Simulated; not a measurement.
```yaml
crystal:
  periodic: [false, false, false]
  atoms:
    - {symbol: Sc, position_ang: [-1.269154, 0.587909, -0.018196]}
    - {symbol: C, position_ang: [0.669409, 1.544437, 0.153790]}
    - {symbol: C, position_ang: [0.959688, 0.315199, 0.073004]}
    - {symbol: C, position_ang: [0.381536, -0.936431, -0.053422]}
    - {symbol: C, position_ang: [-0.741479, -1.511113, -0.155177]}
basis:
  gaussian: {orbitals: cc-pVTZ, fitting: {mean_field: cc-pVTZ-jkfit}}
magnetization: {spin_polarized: false, initial_magnetization: 1}
hamiltonian: {xc: {name: HF}}
scf: {lower_state_search: full}
```

```sh
$ dft run in.yaml --threads 4 --pin off --events-out ev --progress --plain --max-ram 8704MiB
```

Shortened log:

```
Functional definition: HF
Error: [file] the basis set cc-pVTZ-JKFIT has no functions for Sc
```

With spin_polarized false and unpaired electrons the run is restricted open-shell.

Cost: the run behind this (5 atoms in its input) lasted 0.05 s of wall time on 4 threads of Intel Xeon 6975P-C. The host was shared, so the time is rough. The program was a development build.
